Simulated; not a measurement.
Reactions of CH$_{8}$N$_{2}$Si, SMILES `C[SiH](N)N`.

Computed with an electronic-structure code on PBE0-D4/def2-TZVP structures; ΔE is electronic, products minus reactants. CBS: MP2 limit from def2 TZ/QZ plus the TZ coupled-cluster correction, frozen cores. This one scheme is used for every species, atoms too. Functionals use def2-TZVPP. B3LYP here is the variant with VWN-RPA as its local correlation; programs differ in this. No spin–orbit coupling; open shells (•) take unrestricted orbitals. One conformer a species, not always the lowest.

```
                                                reaction  r2SCAN-D4 (kJ/mol)  PBE0-D4 (kJ/mol)  B3LYP-D4 (kJ/mol)
                   `C[SiH](N)N` + H• → `C[Si](N)N`• + H₂                 -57               -45                -56
             `C[SiH](N)N` + CH₃NH₂ → `NC[SiH](N)N` + CH₄                   7                 8                  6
                `C[SiH](N)N` + HCl → `C[SiH](N)Cl` + NH₃                 -59               -60                -56
`C[SiH](N)N` + `O[SiH](F)S` → `CO[SiH](F)S` + `N[SiH2]N`                 108               106                 99
           `C[SiH](N)N` → `[CH2]` (triplet) + `N[SiH2]N`                 462               480                474
                              `C[SiH](N)N` → `NCN[SiH3]`                 209               200                201
            `C[SiH](N)N` + `[CH3]`• → `C[Si](N)N`• + CH₄                 -58               -66                -61
                 `C[SiH](N)N` + H–F → `N[SiH](N)F` + CH₄                -175              -162               -174
                 `C[SiH](N)N` + H₂S → `C[SiH](N)S` + NH₃                  -9               -12                 -5
     `C[SiH](N)N` + `N[SiH3]` → `C[SiH](N)[SiH2]N` + NH₃                  70                60                 70
```

Problem. Give the CCSD(T)/CBS values in the same order. (An estimate is asked.)

Solution. The program gave: -43, 9, -56, 107, 483, 209, -55, -167, -6, 74 kJ/mol.

Largest T1 diagnostic: 0.013, for `C[Si](N)N`•.

Wall-clock times of runs on species here (2 to 15 atoms): PBE0-D4/def2-TZVPP single point (21 runs), 0.05 to 4.1 s each on 2 to 4 threads, plus one NVIDIA H100 GPU for one of the runs; PBE0-D4/def2-TZVP vibrational analysis (18 runs), 0.15 s to 3.5 min each on 2 to 4 threads, plus one NVIDIA H100 GPU for one of the runs. They ran on various AMD EPYC, Arm Neoverse and Intel Xeon processors (where recorded). Some hosts and some GPUs were shared, and the program was a development build.
